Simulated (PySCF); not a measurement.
C₃H₆BrF, SMILES C([C@H](F)Br)C. Atoms are numbered in the order given.

```xyz
11

C     -2.3264    -0.1070     0.3488
C     -1.1788     0.1313     1.3260
C      0.0819     0.6830     0.6935
F     -0.1810     1.8378     0.0246
Br     0.9013    -0.6068    -0.5747
H     -2.0619    -0.8759    -0.3921
H     -3.2266    -0.4410     0.8859
H     -2.5725     0.8179    -0.1934
H     -1.4795     0.8716     2.0898
H     -0.9133    -0.7914     1.8657
H      0.8780     0.8730     1.4266
```
Charge 0, spin multiplicity 1.

Geometry: B3LYP-D3(BJ)/def2-SVP. The structure was generated by enumeration; whether it is a known compound was not checked. The values are those of a single conformer.

These are ωB97X/def2-TZVP (PySCF) values and carry that method's errors.

ESP charges are fitted to the potential on shells at 1.4 to 2.0 van der Waals radii. Atomic charges (e):

| atom | meta-Löwdin | ESP fit | Löwdin | IAO | Mulliken |
|---|---|---|---|---|---|
| C1 | -0.33 | -0.32 | -0.31 | -0.41 | -0.38 |
| C2 | -0.20 | 0.04 | -0.31 | -0.26 | -0.19 |
| C3 | 0.23 | -0.13 | -0.54 | 0.17 | 0.12 |
| F4 | -0.29 | -0.10 | 0.14 | -0.30 | -0.19 |
| Br5 | -0.13 | -0.11 | 0.23 | -0.09 | -0.11 |
| H6 | 0.12 | 0.10 | 0.12 | 0.15 | 0.13 |
| H7 | 0.12 | 0.09 | 0.12 | 0.14 | 0.13 |
| H8 | 0.12 | 0.11 | 0.13 | 0.15 | 0.13 |
| H9 | 0.12 | 0.08 | 0.15 | 0.15 | 0.12 |
| H10 | 0.12 | 0.06 | 0.15 | 0.15 | 0.12 |
| H11 | 0.13 | 0.18 | 0.13 | 0.16 | 0.13 |

Computed Mayer and Wiberg (Löwdin basis) orders of the bonds:
| bond | Mayer | Wiberg |
|---|---|---|
| C1–C2 | 0.97 | 1.28 |
| C2–C3 | 0.98 | 1.26 |
| C3–F4 | 1.04 | 1.71 |
| C3–Br5 | 1.07 | 1.47 |
| C1–H6 | 0.97 | 0.90 |
| C1–H7 | 0.98 | 0.90 |
| C1–H8 | 0.98 | 0.90 |
| C2–H9 | 0.96 | 0.83 |
| C2–H10 | 0.96 | 0.84 |
| C3–H11 | 0.97 | 0.87 |
